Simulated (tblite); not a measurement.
Run record: tight-binding relaxation, `Cc1[c]ccnc1F` [radical].

Computed with GFN2-xTB geometry optimisation, gas phase (tblite 0.8.0). Start geometry: from a force field or distance geometry. The command runs a driver script over a list of jobs; the input below is this job's line of settings and its coordinates in Å.

Command:
```bash
OMP_NUM_THREADS=1 python probes_run.py task.json out
```

Input:
```
{"job": {"kind": "relax", "xc": "GFN2-xTB", "basis": "xTB"}, "charge": 0, "multiplicity": 2}
C     -2.028500    -0.468200     0.113500
C     -0.584100    -0.152200     0.049700
C      0.384000    -1.134600     0.339600
C      1.726200    -0.817900     0.243400
C      2.081000     0.457100    -0.112400
N      1.184800     1.428100    -0.409300
C     -0.115500     1.099800    -0.317500
F     -1.003200     2.058800    -0.603200
H     -2.440600    -0.545300    -0.896900
H     -2.225400    -1.414000     0.636400
H     -2.578800     0.314700     0.658200
H      2.475100    -1.577500     0.472000
H      3.120500     0.751900    -0.191200
```

Output:
```
step      E/eV     max force
  0    -624.37165    2.369
  1    -624.51276    1.140
  2    -624.53781    0.335
  3    -624.54601    0.234
  4    -624.55076    0.178
  5    -624.55250    0.153
  6    -624.55423    0.156
  7    -624.55551    0.106
  8    -624.55600    0.081
  9    -624.55633    0.071
... (5 lines left out)
 15    -624.55780    0.050
 16    -624.55795    0.030
 17    -624.55806    0.024
 18    -624.55815    0.024
 19    -624.55822    0.026
 20    -624.55827    0.019
 21    -624.55830    0.016
 22    -624.55832    0.013
 23    -624.55833    0.011
 24    -624.55834    0.006
```

«max force» is the largest atomic force in eV/Å.

Task: From which step on does the largest force stay under 0.1 eV/Å, and how much energy is left to gain from there?

Result: From step 8 (0.081 eV/Å), 2.3 meV above the end.

In short: energy lowered by 4.3 kcal/mol over 24 steps; largest atomic force 0.006 eV/Å at the end.

Task: Give the final coordinates.

Result: 0.035 Å rms from the input after alignment:
```
atom  x, y, z in Å
C1    -2.0537   -0.4647    0.1161
C2    -0.5835   -0.2024    0.0581
C3     0.3999   -1.1132    0.3284
C4     1.7335   -0.8287    0.2548
C5     2.0727    0.4726   -0.1207
N6     1.1667    1.3854   -0.3909
C7    -0.0954    1.0674   -0.3078
F8    -0.9790    2.0340   -0.5910
H9    -2.4617   -0.5223   -0.8930
H10   -2.2474   -1.4034    0.6270
H11   -2.5634    0.3450    0.6351
H12    2.5028   -1.5517    0.4704
H13    3.1040    0.7827   -0.2044
```

Hardware: one thread of an Arm Neoverse V2, no GPU, on a shared host. Cost: 0.11 s of wall time.
Labels such as C1 count atoms from 1, the log's own numbers from 0.
